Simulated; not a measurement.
Task: The meitnerium ion Mt30+, 79 electrons, occupied as [Xe] 4f14 5d10 6s1 (not the ground configuration). All-electron calculation, scalar-relativistic Kohn-Sham, r2SCAN, spin-unpolarised, spherical densities, finite nucleus; meta-GGA in the generalised Kohn-Sham scheme; Fermi nuclear charge, rms radius 6.02 fm (estimated from 0.836 A^(1/3) + 0.57 fm). Program: a radial shooting solver on a logarithmic mesh with Libxc functionals. Some entries of the table are withheld. Estimate them.

orbital,occ.,eigenvalue (Ry),r(max) (bohr)
1s,2,-13193.72,0.005667
2s,2,-2703.698,0.03617
2p,6,-2085.340,0.03305
3s,2,(1),0.1042
3p,6,-600.5510,0.1118
3d,10,-493.5134,0.09256
4s,2,-259.9835,0.2306
4p,6,-205.7523,0.2554
4d,10,-164.6603,0.2577
4f,14,-126.0150,0.2174
5s,2,-108.4090,(2)
5p,6,-89.51671,0.5139
5d,10,-73.52883,0.5549
5f,0,(3),(4)
6s,1,-57.46487,0.8232
6p,0,-49.52961,0.9251
7s,0,-35.95109,1.338

Result: 
(1) 3s eigenvalue (Ry): -766.7000
(2) 5s r(max) (bohr): 0.4570
(3) 5f eigenvalue (Ry): -58.20954
(4) 5f r(max) (bohr): 0.5846

The run behind this took 0.17 s of wall time on one thread (processor not recorded).
